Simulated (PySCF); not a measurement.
## ³¹P chemical shifts

[PySCF 2.14: shielding tensors at PBE0/pcSseg-1 (GIAO); geometry from GFN2-xTB; averaged over atoms made equivalent by symmetry, fast rotation or ring inversion; relativity neglected; in vacuum; one conformer]

Shieldings were converted by a linear fit to measured shifts: ³¹P (scatter 18.1 ppm rms vs H3PO4, solution or neat liquid). A few per cent of atoms miss by over 2 rms, more outside the fitted compound classes.

(1) Give the ³¹P shifts of `CC(C)(C)[P@](C)(=O)CP`, `CC(C)[P@@](C)(=O)P(C)C`, `C[Si@H](P)C#CC=O`, `FC(F)(F)CC/P=P/C(F)(F)F`, `FC(F)(F)P1PP(C(F)(F)F)P1`, `CP(C)[P@@H](=O)C(C)(C)C`, `CC1=C[P@@H](=O)C([SiH3])=C1`.

(2) Match the shifts 0.3, -73.4, -229.5 ppm to `C#CC#CC[SiH2][Si@@H](P)OC`, `C=C(C)[P@H](C)=S`, `C#C[P@@]1(=O)C[C@H]1[SiH3]`.

Results:

(1) 
```json
{"compound": "[CH3:1][C:2]([CH3:3])([CH3:4])[P@:5]([CH3:6])(=[O:7])[CH2:8][PH2:9]", "environment": "P5: phosphorus bonded to 3 C, O", "δ (ppm)": "26.3"}
{"compound": "[CH3:1][C:2]([CH3:3])([CH3:4])[P@:5]([CH3:6])(=[O:7])[CH2:8][PH2:9]", "environment": "P9: phosphorus bonded to C, 2 H", "δ (ppm)": "-168.5"}
{"compound": "[CH3:1][CH:2]([CH3:3])[P@@:4]([CH3:5])(=[O:6])[P:7]([CH3:8])[CH3:9]", "environment": "P4: phosphorus bonded to 2 C, O, P", "δ (ppm)": "40.2"}
{"compound": "[CH3:1][CH:2]([CH3:3])[P@@:4]([CH3:5])(=[O:6])[P:7]([CH3:8])[CH3:9]", "environment": "P7: phosphorus bonded to 2 C, P", "δ (ppm)": "-74.7"}
{"compound": "C[Si@H](P)C#CC=O", "environment": "phosphorus bonded to Si, 2 H", "δ (ppm)": "-223.1"}
{"compound": "[F:1][C:2]([F:3])([F:4])[CH2:5][CH2:6]/[P:7]=[P:8]/[C:9]([F:10])([F:11])[F:12]", "environment": "P7: phosphorus bonded to C, P", "δ (ppm)": "603.3"}
{"compound": "[F:1][C:2]([F:3])([F:4])[CH2:5][CH2:6]/[P:7]=[P:8]/[C:9]([F:10])([F:11])[F:12]", "environment": "P8: phosphorus bonded to C, P", "δ (ppm)": "471.4"}
{"compound": "[F:1][C:2]([F:3])([F:4])[P:5]1[PH:6][P:7]([C:8]([F:9])([F:10])[F:11])[PH:12]1", "environment": "P5/7: phosphorus bonded to C, 2 P, in a 4-membered ring (×2)", "δ (ppm)": "-31.1"}
{"compound": "[F:1][C:2]([F:3])([F:4])[P:5]1[PH:6][P:7]([C:8]([F:9])([F:10])[F:11])[PH:12]1", "environment": "P6/12: phosphorus bonded to 2 P, H, in a 4-membered ring (×2)", "δ (ppm)": "-119.4"}
{"compound": "[CH3:1][P:2]([CH3:3])[P@@H:4](=[O:5])[C:6]([CH3:7])([CH3:8])[CH3:9]", "environment": "P4: phosphorus bonded to C, O, P, H", "δ (ppm)": "41.2"}
{"compound": "[CH3:1][P:2]([CH3:3])[P@@H:4](=[O:5])[C:6]([CH3:7])([CH3:8])[CH3:9]", "environment": "P2: phosphorus bonded to 2 C, P", "δ (ppm)": "-81.9"}
{"compound": "CC1=C[P@@H](=O)C([SiH3])=C1", "environment": "phosphorus bonded to 2 C, O, H, in a 5-membered ring", "δ (ppm)": "13.2"}
```

(2) 0.3: C=C(C)[P@H](C)=S (phosphorus bonded to 2 C, S, H); -73.4: C#C[P@@]1(=O)C[C@H]1[SiH3] (phosphorus bonded to 3 C, O, in a 3-membered ring); -229.5: C#CC#CC[SiH2][Si@@H](P)OC (phosphorus bonded to Si, 2 H).

Cost: 10 timed runs behind this (PBE0/pcSseg-1 NMR shielding; inputs of 14 to 25 atoms) took 21 s to 3.3 min of wall time each (median 69 s), on one thread of various Arm Neoverse processors (where recorded). Some hosts were shared with other jobs.
